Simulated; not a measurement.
Reactions of `CCCCCCl`.

Computed with an electronic-structure code on PBE0-D4/def2-TZVP structures; ΔE is electronic, products minus reactants. CCSD(T)/CBS adds triple-zeta CCSD(T) − MP2 to the extrapolated MP2 energy (def2 sets, frozen cores). This one scheme is used for every species. DFT in def2-TZVPP. Triplets are unrestricted, without spin–orbit coupling. Each species was taken in one conformer, which may not be the lowest.

```
                                         reaction  ωB97X-V (eV)  PBE-D4 (eV)  PBE0-D4 (eV)  ωB97M-V (eV)  CCSD(T)/CBS(def2) (eV)
               `CCCCCCl` + HCl → `CCCCCl` + `CCl`          0.24         0.22          0.25          0.26                    0.28
                  `CCCCCCl` + H₂ → `CCCCCl` + CH₄         -0.71        -0.70         -0.72         -0.72                   -0.69
                `CCCCCCl` + CH₄ → `CCCCl` + `CCC`          0.09         0.08          0.08          0.09                    0.10
         `CCCCCCl` + `CCC=O` → `CCCCCCCC=O` + HCl         -0.12        -0.09         -0.12         -0.13                   -0.15
                  `CCCCCCl` + H₂ → `CCCCl` + `CC`         -0.63        -0.62         -0.64         -0.63                   -0.60
                  `CCCCCCl` + H₂ → `CCl` + `CCCC`         -0.53        -0.50         -0.53         -0.52                   -0.50
`CCCCCCl` + `C=CC(=O)O` → `C=CC(=O)OCCCC` + `CCl`          0.37         0.40          0.43          0.40                    0.43
      `CCCCCCl` + `CNBCl` → `CCN(C)BCl` + `CCCCl`          0.17         0.15          0.18          0.18                    0.17
         `CCCCCCl` → `CCCCCl` + `[CH2]` (triplet)          4.62         4.56          4.48          4.54                    4.52
          `CCCCCCl` + `NBCN` → `CNBCN` + `CCCCCl`          0.31         0.29          0.31          0.33                    0.33
```

Largest T1 diagnostic: 0.015, for `C=CC(=O)O`.

Wall-clock times of runs on species here (2 to 25 atoms): PBE0-D4/def2-TZVPP single point (19 runs), 0.05 to 20 s each on 2 to 5 threads, plus one NVIDIA H100 GPU for 4 of the runs; PBE0-D4/def2-TZVP vibrational analysis (14 runs), 0.15 s to 3.3 min each on 2 to 4 threads. They ran on various AMD EPYC, Arm Neoverse and Intel Xeon processors (where recorded). Some hosts and some GPUs were shared, and the program was a development build.
